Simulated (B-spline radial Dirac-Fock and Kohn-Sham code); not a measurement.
**Th: scattering cross sections and density moments**

System: atomic thorium, [Rn] 5f1 6d2 7s1 (an excited configuration).

Input file task.json (cfg lists n, l and occupation; rrms is the nuclear radius in fm):

```json
{"items": [{
  "Z": 90,
  "q": 0,
  "cfg": [[1, 0, 2], [2, 0, 2], [2, 1, 6], [3, 0, 2], [3, 1, 6], [3, 2, 10], [4, 0, 2], [4, 1, 6], [4, 2, 10], [4, 3, 14], [5, 0, 2], [5, 1, 6], [5, 2, 10], [5, 3, 1], [6, 0, 2], [6, 1, 6], [6, 2, 2], [7, 0, 1]],
  "A": 232,
  "rrms": 5.7848,
  "do": ["scatter"],
  "s": [0.0, 0.05, 0.1, 0.15, 0.2, 0.25, 0.3, 0.35, 0.4, 0.45, 0.5, 0.6, 0.7, 0.8, 0.9, 1.0, 1.1, 1.2, 1.4, 1.6, 1.8, 2.0, 2.5, 3.0, 3.5, 4.0, 5.0, 6.0],
  "pz": [0, 0.1, 0.14, 0.2, 0.28, 0.39, 0.55, 0.77, 1.1, 1.5, 2.1, 3.0, 4.2, 5.9, 8.3, 12.0, 16.0, 23.0, 32.0, 45.0, 64.0],
  "hv_scatter": [2000, 5000, 8047.8, 17479.3, 20000, 50000, 200000, 500000]
}]}
```

Launch: `python xray_run.py task.json out`

Model: configuration-average Dirac-Fock orbitals. Program: an atomic code on a B-spline grid.

- Sum of ⟨r⟩: 58.43 bohr
- Sum of ⟨r²⟩: 109.9 bohr²
- Sum of ⟨1/r⟩: 756.17 per bohr
- Langevin diamagnetic susceptibility: -87.1 × 10⁻⁶ cm³/mol
- Lamb shielding (α²/3)Σ⟨1/r⟩: 13420 ppm

Coherent scattering is the Thomson cross section weighted by f₀², without anomalous dispersion; incoherent scattering is Klein-Nishina weighted by S. The Lamb formula is the non-relativistic shielding expression. Electron correlation is left out.

| hν (keV) | coherent (b) | incoherent (b) | incoherent per electron (b) |
| --- | --- | --- | --- |
| 2 | 4635 | 4.028 | 0.0448 |
| 5 | 3334 | 10.09 | 0.112 |
| 8.0478 | 2469 | 14.68 | 0.163 |
| 17.4793 | 1184 | 24.08 | 0.268 |
| 20 | 1007 | 25.72 | 0.286 |
| 50 | 286.8 | 35.18 | 0.391 |
| 200 | 27.98 | 33.62 | 0.374 |
| 500 | 5.182 | 25.30 | 0.281 |

Incoherent scattering overtakes coherent scattering between 50 and 200 keV.

Values without a named source are computed, but for edge energies of neutral atoms, which are taken from tables.
